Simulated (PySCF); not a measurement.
**A survey of $^{33}$S NMR shifts**

PySCF 2.14 calculation with shielding tensors at PBE0/pcSseg-1 (GIAO) and coordinates at the GFN2-xTB level; fast rotation and ring inversion assumed for equivalent nuclei, non-relativistic Hamiltonian, gas phase, a single conformation.

Shieldings were converted by a linear fit to measured shifts: $^{33}$S: δ = 158.28 − 0.937σ (rms 33.3 ppm, 20 shifts vs sulfate, solution or neat liquid). A few per cent of atoms miss by over 2 rms, more outside the fitted compound classes.

Q: Give the $^{33}$S shifts of `CCc1scpc1C`, `CCc1pcc(C)s1`, `CC1=C[P@H](=S)C(C)=C1`.

A: 
```
             compound           environment  δ (ppm)
           CCc1scpc1C  aromatic ring sulfur       10
         CCc1pcc(C)s1  aromatic ring sulfur        0
CC1=C[P@H](=S)C(C)=C1    sulfur bonded to P     -613
```

Q: Order these by $^{33}$S shift, lowest first.
A. CC1=C[P@H](=S)C(C)=C1
B. CSc1ccc(C(F)(F)F)pc1
C. CS(=O)(=O)/C=C\C(Cl)Cl
D. Cc1pc(C)c(C)s1

A: A (-613 ppm, sulfur bonded to P), B (-267 ppm, sulfide sulfur), C (-42 ppm, sulfone sulfur), D (20 ppm, aromatic ring sulfur).

Time and hardware: 7 timed runs behind this (PBE0/pcSseg-1 NMR shielding; inputs of 15 to 18 atoms) took 18 s to 1.9 min of wall time each (median 76 s), on one thread of AMD EPYC 9R45 or Arm Neoverse V1 (where recorded). Some hosts were shared with other jobs.
